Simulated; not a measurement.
Ionisation ladder of neptunium, from Np XLV to Np LXVI. Each ion is in the ground configuration listed by NIST, and IE = E(next ion) - E(this ion). All-electron calculation, Dirac Kohn-Sham, relativistic LDA (MacDonald-Vosko exchange, VWN5 correlation), spin-unpolarised, spherical densities, finite nucleus; open shells fill j = l - 1/2 first; Fermi nuclear charge, rms radius 5.7436 fm. Program: a radial shooting solver on a logarithmic mesh with Libxc functionals.

| species | configuration | E (hartree) | IE, Delta-SCF (eV) | -e(HOMO) (eV) | HOMO | <r> HOMO (bohr) | IE, NIST (eV) | kind | error (eV) |
|---|---|---|---|---|---|---|---|---|---|
| Np XLV | [Kr] 4d10 4f3 | -27569.0968 | 2153.2 | 2114.9 | 4f5/2 | 0.295 | 2140 | theory | +13.2 |
| Np XLVI | [Kr] 4d10 4f2 | -27489.9673 | 2230.5 | 2191.7 | 4f5/2 | 0.293 | 2230 | theory | +0.5 |
| Np XLVII | [Kr] 4d10 4f1 | -27407.9967 | 2308.9 | 2269.5 | 4f5/2 | 0.290 | 2310 | theory | -1.1 |
| Np XLVIII | [Kr] 4d10 | -27323.1478 | 2674.3 | 2638.3 | 4d5/2 | 0.317 | 2675 | theory | -0.7 |
| Np XLIX | [Kr] 4d9 | -27224.8677 | 2746.9 | 2710.5 | 4d5/2 | 0.315 | 2745 | theory | +1.9 |
| Np L | [Kr] 4d8 | -27123.9217 | 2820.0 | 2783.3 | 4d5/2 | 0.313 | 2817 | theory | +3.0 |
| Np LI | [Kr] 4d7 | -27020.2884 | 2893.7 | 2856.8 | 4d5/2 | 0.311 | 2894 | theory | -0.3 |
| Np LII | [Kr] 4d6 | -26913.9466 | 2968.0 | 2930.7 | 4d5/2 | 0.309 | 2969 | theory | -1.0 |
| Np LIII | [Kr] 4d5 | -26804.8755 | 3042.8 | 3005.3 | 4d5/2 | 0.308 | 3041 | theory | +1.8 |
| Np LIV | [Kr] 4d4 | -26693.0545 | 3182.5 | 3143.9 | 4d3/2 | 0.299 | 3181 | theory | +1.5 |
| Np LV | [Kr] 4d3 | -26576.0988 | 3260.2 | 3221.3 | 4d3/2 | 0.297 | 3255 | theory | +5.2 |
| Np LVI | [Kr] 4d2 | -26456.2891 | 3338.4 | 3299.2 | 4d3/2 | 0.296 | 3338 | theory | +0.4 |
| Np LVII | [Kr] 4d1 | -26333.6049 | 3417.2 | 3377.7 | 4d3/2 | 0.294 | 3413 | theory | +4.2 |
| Np LVIII | [Kr] | -26208.0268 | 3718.9 | 3681.1 | 4p3/2 | 0.307 | 3718 | theory | +0.9 |
| Np LIX | [Ar] 3d10 4s2 4p5 | -26071.3611 | 3794.6 | 3756.7 | 4p3/2 | 0.305 | 3792 | theory | +2.6 |
| Np LX | [Ar] 3d10 4s2 4p4 | -25931.9116 | 3870.6 | 3832.6 | 4p3/2 | 0.304 | 3872 | theory | -1.4 |
| Np LXI | [Ar] 3d10 4s2 4p3 | -25789.6705 | 3946.7 | 3908.6 | 4p3/2 | 0.303 | 3947 | theory | -0.3 |
| Np LXII | [Ar] 3d10 4s2 4p2 | -25644.6334 | 4362.7 | 4321.1 | 4p1/2 | 0.277 | 4353 | theory | +9.7 |
| Np LXIII | [Ar] 3d10 4s2 4p1 | -25484.3075 | 4445.9 | 4404.3 | 4p1/2 | 0.276 | 4441 | theory | +4.9 |
| Np LXIV | [Ar] 3d10 4s2 | -25320.9230 | 4670.8 | 4630.5 | 4s1/2 | 0.281 | 4658 | theory | +12.8 |
| Np LXV | [Ar] 3d10 4s1 | -25149.2756 | 4750.0 | 4710.8 | 4s1/2 | 0.280 | 4744 | theory | +6.0 |
| Np LXVI | [Ar] 3d10 | -24974.7154 | 7600.2 | 7513.9 | 3d5/2 | 0.134 | 7610 | theory | -9.8 |

Reference values: NIST Atomic Spectra Database (exp. = measured, semi-emp. = semi-empirical, theory = theoretical value adopted there). The ionisation energy per charge of the ion left behind rises most, in proportion, at Np LXVI ([Ar] 3d10), from 73.077 to 115.15 eV. Spin polarisation and multiplet splitting are left out, so open shells lie too high by an amount that depends on their filling.

Beside tabulated values, note that spin-unpolarised runs miss the spin-polarisation part of the exchange energy of open shells.

Run times: 23 timed runs behind this needed 0.06 to 0.1 s of wall time each (median 0.08 s), on one thread (processor not recorded).
